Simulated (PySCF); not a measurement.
Magnetic susceptibility: Cu(acac)(PH3), C5H10CuO2P

Geometry:
| atom | x (Å) | y (Å) | z (Å) |
| --- | --- | --- | --- |
| Cu1 | -0.845 | -1.439 | 0.013 |
| O2 | 1.041 | -1.134 | -0.003 |
| C3 | 1.482 | 0.054 | -0.010 |
| C4 | 2.988 | 0.189 | -0.026 |
| C5 | 0.722 | 1.227 | -0.003 |
| C6 | -0.673 | 1.321 | 0.014 |
| C7 | -1.285 | 2.704 | 0.017 |
| O8 | -1.496 | 0.359 | 0.024 |
| H9 | 3.303 | 1.227 | -0.036 |
| H10 | 3.400 | -0.308 | 0.851 |
| H11 | 3.382 | -0.319 | -0.904 |
| H12 | 1.269 | 2.157 | -0.010 |
| H13 | -0.530 | 3.483 | 0.041 |
| H14 | -1.938 | 2.803 | 0.882 |
| H15 | -1.901 | 2.823 | -0.873 |
| P16 | -1.954 | -3.313 | 0.009 |
| H17 | -1.818 | -4.241 | 1.023 |
| H18 | -1.811 | -4.232 | -1.012 |
| H19 | -3.336 | -3.358 | 0.004 |

Method used: GIAO BHandHLYP/def2-SVP (def2-TZVP on Cu) magnetisability, rotational g tensor and spin-rotation constants, non-relativistic, gas phase (PySCF). Geometry: GFN2-xTB.

(1) What are the magnetisability and the molar susceptibility?

(2) Split it along the inertial axes a, b, c into diamagnetic and paramagnetic parts about the centre of mass, with the quadrupole moment.

(3) And the rotational g tensor?

Results:

(1) Isotropic -1627 × 10⁻³⁰ J/T², or -98.0 × 10⁻⁶ cm³/mol; principal values -1804, -1622, -1453 × 10⁻³⁰ J/T², anisotropy 304 × 10⁻³⁰ J/T² (root of half the summed squared differences of the principal values). The susceptibility is in cgs units.

(2) 
```csv
axis,χ (10⁻⁶ cm³/mol),diamagnetic (10⁻⁶ cm³/mol),paramagnetic (10⁻⁶ cm³/mol),summed x² of all electrons (Å²),quadrupole Θ (D Å)
a,-87.5,-894.7,807.2,407.2,+16.93
b,-97.7,-1809.2,1711.5,191.7,-10.06
c,-108.6,-2540.6,2432.0,19.2,-6.87
```
Anisotropies 2χaa − χbb − χcc = +31.2 and 2χbb − χaa − χcc = +0.8 × 10⁻⁶ cm³/mol. Θ is traceless in Buckingham's convention.

(3) 
| axis | rotational constant (GHz) | g | nuclear part | electronic part |
| --- | --- | --- | --- | --- |
| a | 1.6309 | -0.0260 | 0.5925 | -0.6185 |
| b | 0.7100 | -0.0026 | 0.5682 | -0.5709 |
| c | 0.4997 | +0.0003 | 0.5712 | -0.5710 |

Asymmetric top; isotopes 12C, 63Cu, 1H, 16O, 31P; no vibrational averaging.

Cost: the PySCF run behind this (19 atoms in its input) needed 48 s on one thread of Arm Neoverse V2, with a peak memory of 1.4 GiB. The host was shared with other jobs, which can slow a run.
